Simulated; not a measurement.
`BCC(F)Br` → `CB(Br)CF`  (isomerisation)

Computed with an electronic-structure code on PBE0-D4/def2-TZVP structures; ΔE is electronic, products minus reactants. CBS: MP2 limit from def2 TZ/QZ plus the TZ coupled-cluster correction, frozen cores. Functionals use def2-TZVPP. B3LYP here is the variant with VWN-RPA as its local correlation; programs differ in this. For Br outer-core shells are correlated without core-valence functions, which leaves a few kJ/mol of doubt a bond. Scalar relativity is left out up to krypton. One conformer a species, not always the lowest.

(1) Is it downhill or uphill in electronic energy at CCSD(T)/CBS, and by how much? (An estimate is asked.)

(2) What do these levels give: PBE-D4, r2SCAN-D4, B3LYP-D4, ωB97M-V, r2SCAN, PBE0, HF/def2-TZVPP, SCS-MP2/def2-TZVPP, CCSD/def2-TZVPP, CCSD(T)/def2-TZVPP, SCS-MP2/def2-QZVPP, MP2/CBS(def2)? (Estimate.)

Largest T1 diagnostic among the species: 0.010.

## Answers

(1) The calculation gave: Downhill: ΔE = -178.4 kJ/mol.

(2) The program gave: PBE-D4 -178.9, r2SCAN-D4 -181.7, B3LYP-D4 -176.9, ωB97M-V -178.2, r2SCAN -181.7, PBE0 -181.4, HF/def2-TZVPP -174.5, SCS-MP2/def2-TZVPP -173.9, CCSD/def2-TZVPP -177.5, CCSD(T)/def2-TZVPP -176.7, SCS-MP2/def2-QZVPP -174.9, MP2/CBS(def2) -181.6 kJ/mol.

Wall-clock times of runs on species here (10 atoms): PBE-D4/def2-TZVPP single point (2 runs), 2.5 to 4.2 s each; CCSD(T)/def2-TZVPP single point (2 runs), 3.4 to 6.3 min each. They ran on 4 threads of Arm Neoverse N1 or Arm Neoverse V2. The hosts were shared, so the times are rough. The program was a development build.
